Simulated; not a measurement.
Reaction (ligand exchange at a B–C bond): `BCBO` + `C=CCN` → `BNCC=C` + `CBO`

Program: an electronic-structure code. Geometries: PBE0-D4/def2-TZVP. ΔE: electronic, gas phase. CCSD(T)/CBS adds triple-zeta CCSD(T) − MP2 to the extrapolated MP2 energy (def2 sets, frozen cores). Functionals use def2-TZVPP. HSE06 is defined as in plane-wave codes. One conformer a species, not always the lowest.

```
        level  ΔE (kJ/mol)
      ωB97X-V       -149.9
         BLYP       -157.0
         PBE0       -150.9
      r2SCAN0       -151.4
        HSE06       -150.9
  HF/def2-SVP       -157.5
 MP2/def2-SVP       -168.8
CCSD/def2-SVP       -166.1
```

What does CCSD(T)/CBS give? (Estimate.)

The calculation gave: -150.5 kJ/mol. The listed levels differ from it by 0.6, -6.5, -0.4, -0.9, -0.4, -7.0, -18.3, -15.6 kJ/mol.

Largest T1 diagnostic among the species: 0.013.

At CCSD(T), def2-SVP lies −17.3 kJ/mol from the extrapolated value and def2-TZVPP −1.5 kJ/mol. Leaving LDA and LC-ωPBE aside and taking each functional with its dispersion term where it has one, the values, not all of them listed here, spread over 9.2 kJ/mol, from CAM-B3LYP-D4 to revPBE-D4. LDA lies −9.8 kJ/mol from PBE without D4.

CCSD(T)/CBS has its own doubt, a few kJ/mol and more with outer-core shells, so smaller differences from it don't rank the levels.

Wall times of runs on species here (8 to 13 atoms): revPBE-D4/def2-TZVPP single point (4 runs), 1.1 to 1.9 s each; PBE0-D4/def2-TZVP vibrational analysis (4 runs), 39 s to 2.8 min each. They ran on 2 to 4 threads of Arm Neoverse V1 or Arm Neoverse V2 (where recorded). Some hosts were shared, and the program was a development build.
